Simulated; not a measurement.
System: RbCl (charge 0, singlet). SMILES: [Cl][Rb]
Coordinates optimised at B3LYP-D3(BJ)/def2-TZVP:
```
Rb
Cl 1 2.8664
```
Charge 0, spin multiplicity 1.

Property: vertical triplet-singlet gap (E(triplet) - E(singlet); each state is the SCF solution reached for its spin), in kJ/mol. Cores are frozen in MP2, double hybrids, RPA and coupled cluster. Open shells: UHF or UKS. Spin-orbit coupling is left out. Frozen are the shells of the preceding noble gas and the d and f shells that filled before the atom's block. The outer core of K, Ca and their heavier congeners is not correlated, a term that matters for these elements. Past Kr the def2 sets carry scalar-relativistic core potentials. CBS marks a two-point X^-3 extrapolation of the correlation energy; Hartree-Fock from the larger set. [CCSD(T)-MP2]/basis is that difference in the basis named.

| level | program | vertical triplet-singlet gap (kJ/mol) |
|---|---|---|
| HF/def2-SVPD | unnamed code | 372.9 |
| SVWN5/def2-TZVPD | unnamed code | 456.8 |
| SCS-MP2/def2-TZVPPD | unnamed code | 460.5 |
| CCSD/def2-TZVPPD | unnamed code | 448.3 |
| CCSD/def2-QZVPPD | unnamed code | 459.6 |
| CCSD/CBS(def2-TZVPPD,def2-QZVPPD) | unnamed code | 467.7 |
| RI-MP2/CBS(def2-TZVPPD,def2-QZVPPD)+[CCSD(T)-MP2]/def2-SVPD | unnamed code | 474.8 |
| RI-MP2/CBS(def2-TZVPPD,def2-QZVPPD)+[CCSD(T)-MP2]/def2-QZVPPD | unnamed code | 475.0 |
| CCSD(T)/CBS(def2-TZVPPD,def2-QZVPPD) | unnamed code | 476.3 |
